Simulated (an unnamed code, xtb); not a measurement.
## Two isomers of C4H8BCl

We compare X, `B[C@@H]1CC[C@H]1Cl`, a singlet, with Y, `B[C@@H]1CC[C@@H]1Cl`, a singlet. Both are isolated molecules in the gas phase, relaxed with r2SCAN-D4/def2-SVP; the shapes shown needn't be the lowest conformers.

X (Å):

```yaml
atoms:
  - { symbol: C, position_ang: [-1.1998, 1.1991, -0.4077] }
  - { symbol: C, position_ang: [-2.0501, 0.5344, 0.7220] }
  - { symbol: C, position_ang: [-0.9485, -0.5440, 0.8616] }
  - { symbol: C, position_ang: [0.0115, 0.4203, 0.1510] }
  - { symbol: B, position_ang: [-1.1783, 2.7147, -0.7393] }
  - { symbol: Cl, position_ang: [1.1851, -0.2591, -1.0267] }
  - { symbol: H, position_ang: [-2.2053, 3.3550, -0.7168] }
  - { symbol: H, position_ang: [-0.1493, 3.2625, -1.0624] }
  - { symbol: H, position_ang: [-1.4836, 0.7248, -1.3749] }
  - { symbol: H, position_ang: [-3.0625, 0.1943, 0.4575] }
  - { symbol: H, position_ang: [-2.1190, 1.1777, 1.6139] }
  - { symbol: H, position_ang: [-1.1590, -1.4091, 0.2136] }
  - { symbol: H, position_ang: [-0.6682, -0.8984, 1.8655] }
  - { symbol: H, position_ang: [0.6038, 1.0238, 0.8564] }
```

Y (Å):

```xyz
14

C    -0.9541   -0.1080    1.2604
C    -2.1530    0.8863    1.3256
C    -1.1499    2.0580    1.4575
C    -0.0986    1.0255    1.8746
B    -0.3378   -0.3736   -0.1663
Cl    1.5776    1.2153    1.1689
H     0.3373   -1.3519   -0.3739
H    -0.5711    0.3868   -1.0779
H    -1.0195   -1.0168    1.8808
H    -2.8327    0.9097    0.4595
H    -2.7499    0.7490    2.2407
H    -1.3668    2.8688    2.1695
H    -0.9017    2.4945    0.4792
H     0.0479    0.9429    2.9614
```

**Question.** Estimate which is lower in electronic energy at CCSD(T)/def2-SVP + ΔMP2/def2-TZVPP, and by roughly how much.

**Answer.** Too close to call at this level: CCSD(T)/def2-SVP + ΔMP2/def2-TZVPP gives E(Y) − E(X) = −0.24 kcal/mol.

The same difference at several levels:

```csv
level,geometry,E(Y) − E(X) (kcal/mol),departure from the last row (kcal/mol),"job, with rough time for the two"
r2SCAN-D4/def2-SVP,r2SCAN-D4/def2-SVP,−0.55,−0.31,"optimisation, 1.8 min"
HF/def2-SVP,r2SCAN-D4/def2-SVP,+0.94,+1.18,part of the CCSD(T) run
MP2/def2-SVP,r2SCAN-D4/def2-SVP,−0.63,−0.39,part of the CCSD(T) run
CCSD(T)/def2-SVP,r2SCAN-D4/def2-SVP,−0.67,−0.42,single point
CCSD(T)/def2-SVP + ΔMP2/def2-TZVPP,r2SCAN-D4/def2-SVP,−0.24,,"single point, 65 s"
```

As drawn, both hold the same kinds of bond in the same numbers.

The largest departure from CCSD(T)/def2-SVP + ΔMP2/def2-TZVPP is that of HF/def2-SVP, 1.18 kcal/mol. Levels run at GFN2-xTB geometries aren't shown. The last row adds to CCSD(T) the change of the MP2 difference between the two basis sets, here +0.42 kcal/mol.

With thermal terms from frequencies at re-optimised GFN2-xTB minima (ideal gas, soft modes damped towards free rotors, one conformer each, 298.15 K, 1 atm): on the last row, ΔE + ΔZPE = +1.03, ΔH = +0.48, ΔG = +1.82 kcal/mol.

The correlated steps freeze 10 core orbitals. Programs: unnamed code, xtb 6.7.1; the last row on 2 threads of Intel(R) Xeon(R) Platinum 8259CL CPU @ 2.50GHz (Skylake/Cascade Lake) on a shared host.

Wall times with 14 atoms in the input: unnamed code (10 runs), 0.4 to 67 s each. They ran on 2 threads of Intel Xeon Platinum 8259CL (Skylake/Cascade Lake). The machines were shared, and the unnamed code was a development build.
